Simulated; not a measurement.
Consider the cleavage of the Si–Si bond: `CO[SiH]([SiH3])Cl` + `N[SiH](Cl)Cl` → `[SiH3]N[SiH](Cl)Cl` + `CO[SiH2]Cl`.

Computed with an electronic-structure code on PBE0-D4/def2-TZVP structures; ΔE is electronic, products minus reactants. CCSD(T)/CBS is the MP2 limit (def2-TZVPP, def2-QZVPP) plus CCSD(T) − MP2 in def2-TZVPP, frozen cores. Functionals use def2-TZVPP. B3LYP here is the variant with VWN-RPA as its local correlation; programs differ in this. Each species was taken in one conformer, which may not be the lowest.

`CO[SiH]([SiH3])Cl`:

Cartesian coordinates in Å:
```
C 1.845 -0.637 -1.204
O 0.518 -0.531 -0.729
Si 0.069 0.403 0.532
Si -2.226 0.115 0.840
Cl 0.444 2.397 0.120
H 2.153 0.285 -1.706
H 1.883 -1.459 -1.919
H 2.546 -0.846 -0.388
H 0.911 0.097 1.720
H -2.947 0.519 -0.394
H -2.670 0.966 1.976
H -2.527 -1.308 1.151
```

`N[SiH](Cl)Cl`:

Cartesian coordinates in Å:
```
N 0.495 0.173 -0.981
Si -0.419 -0.121 0.412
Cl -0.117 -2.069 0.943
Cl 0.082 1.029 2.040
H 1.437 -0.175 -1.060
H 0.366 1.028 -1.499
H -1.844 0.135 0.145
```

`[SiH3]N[SiH](Cl)Cl`:

Z-matrix (Å, degrees):
```
Si
N 1 1.736
H 1 1.486 2 110.6
H 1 1.486 2 111.5 3 -120.4
H 1 1.483 2 106.7 3 119.8
Si 2 1.697 1 128.0 3 -126.1
H 2 1.012 1 116.2 3 59.2
Cl 6 2.049 2 112.6 1 -104.2
Cl 6 2.045 2 110.1 1 137.3
H 6 1.471 2 109.5 1 16.2
```

`CO[SiH2]Cl`:

Cartesian coordinates in Å:
```
C -1.268 -0.420 -0.356
O -0.376 -0.144 0.704
Si 1.115 0.476 0.511
Cl 2.307 -0.795 -0.582
H -2.238 -0.668 0.076
H -0.917 -1.269 -0.950
H -1.388 0.447 -1.015
H 1.692 0.623 1.860
H 1.072 1.750 -0.247
```

CCSD(T)/CBS gives -13.8 kcal/mol.

Task: Another level gave -14.0 kcal/mol. Which?
A. revPBE-D4/def2-TZVPP
B. B3LYP-D4/def2-TZVPP
C. PBE0-D4/def2-TZVPP
D. CAM-B3LYP-D4/def2-TZVPP

Result: D. CAM-B3LYP-D4 -14.0, B3LYP-D4 -12.8, revPBE-D4 -9.0, PBE0-D4 -10.2 kcal/mol.

Largest T1 diagnostic among the species: 0.012.

From BLYP to BHLYP (50 % exact exchange), in def2-TZVPP and without D4, ΔE moves by −3.4 kcal/mol. Leaving LDA and LC-ωPBE aside and taking each functional with its dispersion term where it has one, the values, not all of them listed here, spread over 6.2 kcal/mol, from BHLYP-D4 to PBE-D4. In def2-TZVPP, CCSD(T) changes the Hartree–Fock value by +3.2 kcal/mol (the triples alone add +0.4 kcal/mol) and MP2 changes it by +1.5 kcal/mol.

CCSD(T)/CBS has its own doubt, a few kJ/mol and more with outer-core shells, so smaller differences from it don't rank the levels.

Wall-clock times of runs on species here (7 to 12 atoms): revPBE-D4/def2-TZVPP single point (4 runs), 1.8 to 2.8 s each; BHLYP-D4/def2-TZVPP single point (4 runs), 2.8 to 4.8 s each; CAM-B3LYP-D4/def2-TZVPP single point (4 runs), 3.1 to 7.5 s each; B3LYP-D4/def2-TZVPP single point (4 runs), 3.9 to 7 s each; PBE0-D4/def2-TZVP relaxation (4 runs), 29 to 55 s each; PBE0-D4/def2-TZVP vibrational analysis (4 runs), 90 s to 3.2 min each. They ran on 2 to 4 threads of various AMD EPYC and Arm Neoverse processors (where recorded). Some hosts were shared, so the times are rough. The program was a development build.
